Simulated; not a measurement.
**MP2, SCS-MP2 and SOS-MP2 from spin components**

System: H4AlO4 (SMILES [OH][Al-]([OH])([OH])[OH]), charge -1, singlet, geometry from GFN2-xTB (such geometries of metal compounds can be far from the true shape) (a gas-phase anion, which may not be bound at this level). Level: MP2/def2-SVPD. Sums are taken with unrounded values, so a last digit can differ.

The input:
Input:
```yaml
crystal:
  periodic: [false, false, false]
  atoms:
    - {symbol: Al, position_ang: [-0.00000000, -0.00000000, 0.00000000]}
    - {symbol: O, position_ang: [1.59313843, -0.42413910, -0.58471425]}
    - {symbol: H, position_ang: [1.74873406, -0.42433841, -1.51895907]}
    - {symbol: O, position_ang: [0.13241339, 0.26358735, 1.72419929]}
    - {symbol: H, position_ang: [0.86144131, 0.77219113, 2.05109978]}
    - {symbol: O, position_ang: [-0.52422129, 1.40837082, -0.89529798]}
    - {symbol: H, position_ang: [-1.43335272, 1.66832111, -0.84117489]}
    - {symbol: O, position_ang: [-1.20133053, -1.24781906, -0.24418706]}
    - {symbol: H, position_ang: [-1.17682264, -2.01617383, 0.30903419]}
basis:
  gaussian:
    orbitals: def2-SVPD
total_charge: -1
magnetization: {spin_polarized: false}
correlation: {method: mp2}
```

It gave an SCF energy of -543.677840 Eh, a same-spin correlation energy of -0.238516 Eh and an opposite-spin one of -0.649266 Eh.

Q: Work out the MP2, SCS-MP2 (6/5 and 1/3) and SOS-MP2 (1.3 and 0) correlation and total energies.

A: MP2: -0.649266 + (-0.238516) = -0.887782 Eh, total -544.565622 Eh, as the program printed. SCS-MP2: 1.2 × (-0.649266) + (-0.238516)/3 = -0.858624 Eh, total -544.536464 Eh. SOS-MP2: 1.3 × (-0.649266) = -0.844045 Eh, total -544.521886 Eh. Opposite spins carry 73 % of the MP2 correlation; same-spin pairs are already kept apart by exchange.
